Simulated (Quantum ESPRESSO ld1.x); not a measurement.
All-electron atom: Md XXX in [Xe] 4f14 5d4. Calculated with ld1.x of Quantum ESPRESSO 7.5: Dirac Kohn-Sham, relativistic LDA (MacDonald-Vosko exchange, VWN5 correlation), spin-unpolarised, spherical densities, point nucleus; open shells fill j = l - 1/2 first.

X-ray form factor f0, the Fourier transform of the density (f0(0) = 72):

| sin(theta)/lambda (1/angstrom) | f0 (electrons) |
|---|---|
| 0.05 | 71.847 |
| 0.1 | 71.391 |
| 0.15 | 70.643 |
| 0.2 | 69.623 |
| 0.25 | 68.352 |
| 0.3 | 66.861 |
| 0.4 | 63.350 |
| 0.5 | 59.367 |
| 0.6 | 55.183 |
| 0.8 | 47.070 |
| 1 | 40.100 |
| 1.25 | 33.259 |
| 1.5 | 28.017 |
| 2 | 20.562 |

Timing: the run behind this took 0.91 s on one thread of Intel Xeon at 2.6 GHz. The host was shared, so the time is rough.
